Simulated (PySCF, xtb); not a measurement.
In(H)(F)2(HOMe) (CH5F2InO), SMILES CO.[InH]([F])[F] (of its parts, which are bonded in the computed structure), neutral, multiplicity 1.

Harmonic wavenumbers (cm⁻¹) from xtb with GFN2-xTB at its own minimum, in rising order: 56, 97, 107, 119, 157, 169, 226, 308, 338, 343, 383, 572, 1029, 1054, 1132, 1275, 1406, 1455, 1463, 1750, 2963, 2968, 3021, 3404.

**Question.** What does r2SCAN-D4/def2-SVP (PySCF) give at its own minimum? (The exact figures need the calculation; the answer reports its results.)

**Answer.** 99, 107, 139, 156, 179, 222, 309, 411, 430, 559, 593, 817, 1038, 1123, 1178, 1371, 1457, 1467, 1487, 1895, 3044, 3157, 3175, 3501. Paired by order, the mean absolute difference is 88 cm⁻¹ and the zero-point energies are 36.9 and 39.9 kcal/mol.
